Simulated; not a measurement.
Two structures of C3H7Mg+

Structure X: a singlet given by its coordinates. Structure Y: a singlet given by its coordinates. Both are isolated ions in the gas phase, relaxed with r2SCAN-D4/def2-SVP.

X (Å):

```xyz
11

C    -1.0384   -0.0801    1.4786
C     0.4232    0.0554    1.6493
C     1.3507    0.0787    0.6464
Mg    1.4342    2.3781    0.4286
H    -1.3619   -0.0837    0.4283
H    -1.5880    0.6859    2.0519
H    -1.3405   -1.0394    1.9406
H     0.7883    0.1089    2.6876
H     2.4216   -0.0167    0.8862
H     1.0469   -0.1273   -0.3937
H     1.5815    4.0077    0.1217
```

Close contacts (Å): C1–C2 1.48, C2–C3 1.37, C2–Mg4 2.81, C3–Mg4 2.31, C1–H5 1.10, C1–H6 1.10, C1–H7 1.11, C2–H8 1.10, C3–H9 1.10, C3–H10 1.10, Mg4–H11 1.66.

Y (Å):

| atom | x (Å) | y (Å) | z (Å) |
| --- | --- | --- | --- |
| C | -1.5373 | 0.0554 | 1.7766 |
| C | -0.6168 | -0.6116 | 2.5090 |
| C | 2.2278 | 1.6164 | -0.2900 |
| Mg | 0.7275 | 0.7448 | 0.8222 |
| H | -1.9990 | -0.3959 | 0.8868 |
| H | -1.9239 | 1.0343 | 2.0947 |
| H | -0.2986 | -1.6293 | 2.2410 |
| H | -0.2233 | -0.1991 | 3.4492 |
| H | 3.1892 | 1.1128 | -0.0998 |
| H | 2.0018 | 1.5425 | -1.3658 |
| H | 2.3338 | 2.6814 | -0.0279 |

Close contacts (Å): C1–C2 1.35, C1–Mg4 2.55, C2–Mg4 2.55, C3–Mg4 2.06, C1–H5 1.10, C1–H6 1.10, C2–H7 1.10, C2–H8 1.10, C3–H9 1.10, C3–H10 1.10, C3–H11 1.10.

**Question.** Estimate which is lower in electronic energy at CCSD(T)/def2-SVP + ΔMP2/def2-TZVPP, and by roughly how much.

**Answer.** The CCSD(T)/def2-SVP + ΔMP2/def2-TZVPP calculation puts structure Y lower, by 3.8 kcal/mol.

The same difference at several levels:

```tsv
level	geometry	E(Y) − E(X) (kcal/mol)	departure from the last row (kcal/mol)	job, with rough time for the two
r2SCAN-D4/def2-SVP	r2SCAN-D4/def2-SVP	+1.1	+4.8	optimisation, 11 s
HF/def2-SVP	r2SCAN-D4/def2-SVP	+1.4	+5.2	part of the CCSD(T) run
MP2/def2-SVP	r2SCAN-D4/def2-SVP	−2.1	+1.7	part of the CCSD(T) run
CCSD(T)/def2-SVP	r2SCAN-D4/def2-SVP	−1.3	+2.5	single point
CCSD(T)/def2-SVP + ΔMP2/def2-TZVPP	r2SCAN-D4/def2-SVP	−3.8		single point, 18 s
```

r2SCAN-D4/def2-SVP, HF/def2-SVP put the two in the other order. The largest departure from CCSD(T)/def2-SVP + ΔMP2/def2-TZVPP is that of HF/def2-SVP, 5.2 kcal/mol. A small imaginary or near-zero mode remains, so no thermal terms are given. Levels run at GFN2-xTB geometries aren't shown. The last row adds to CCSD(T) the change of the MP2 difference between the two basis sets, here −2.5 kcal/mol.

The correlated steps freeze 4 core orbitals; the last core shell of Mg is correlated, in a basis made for valence electrons. Codes used: unnamed code; the last row on 2 threads of Arm Neoverse V2 on a shared host.
